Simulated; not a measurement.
Reaction (redistribution): `[CH3][W](=[NH])(=[NH])[OH]` + `[OH][Cd][Cl]` → `[CH3][W](=[NH])(=[NH])[Cl]` + `[OH][Cd][OH]`

Computed with an electronic-structure code on PBE0-D4/def2-TZVP structures; ΔE is electronic, products minus reactants. CCSD(T)/CBS is the MP2 limit (def2-TZVPP, def2-QZVPP) plus CCSD(T) − MP2 in def2-TZVPP, frozen cores. DFT in def2-TZVPP. B3LYP here is the variant with VWN-RPA as its local correlation; programs differ in this. def2 core potentials past Kr. For Cd, W outer-core shells are correlated without core-valence functions, which leaves a few kJ/mol of doubt a bond. One conformer a species, not always the lowest.

```csv
level,ΔE (kJ/mol),difference from CCSD(T)/CBS
BLYP-D4,69.9,-6.5
r2SCAN-D4,77.2,0.8
ωB97X-V,86.7,10.3
ωB97M-V,86.4,10.0
PBE-QIDH,77.6,1.2
revPBE,71.2,-5.2
BLYP,72.2,-4.2
B3LYP,80.8,4.4
BHLYP,92.8,16.4
RPA@PBE/def2-TZVPP,69.2,-7.2
MP2/def2-TZVPP,58.0,-18.4
CCSD/def2-TZVPP,80.7,4.3
HF/def2-QZVPP,109.2,32.8
MP2/def2-QZVPP,58.4,-18.0
HF/CBS(def2),108.9,32.5
CCSD/CBS(def2),82.6,6.2
CCSD(T)/CBS,76.4,0
```

Largest T1 diagnostic among the species: 0.020, so the coupled-cluster value is less sure than usual.

From BLYP to BHLYP (50 % exact exchange), in def2-TZVPP and without D4, ΔE moves by +20.6 kJ/mol. In def2-TZVPP, CCSD(T) changes the Hartree–Fock value by −36.6 kJ/mol (the triples alone add −6.2 kJ/mol) and MP2 changes it by −53.1 kJ/mol. At CCSD(T), def2-SVP lies +6.6 kJ/mol from the extrapolated value and def2-TZVPP −1.9 kJ/mol.

CCSD(T)/CBS has its own doubt, a few kJ/mol and more with outer-core shells, so smaller differences from it don't rank the levels.

Wall-clock times of runs on species here (4 to 11 atoms): BLYP-D4/def2-TZVPP single point (4 runs), 0.45 to 1.9 s each; CCSD(T)/def2-SVP single point (4 runs), 1.1 to 9.5 s each; MP2/def2-QZVPP single point (4 runs), 1.9 to 18 s each; CCSD(T)/def2-TZVPP single point (4 runs), 11 s to 3.5 min each. They ran on 2 to 4 threads of AMD EPYC 9R45 or Intel Xeon Platinum 8488C (where recorded). Some hosts were shared, so the times are rough. The program was a development build.
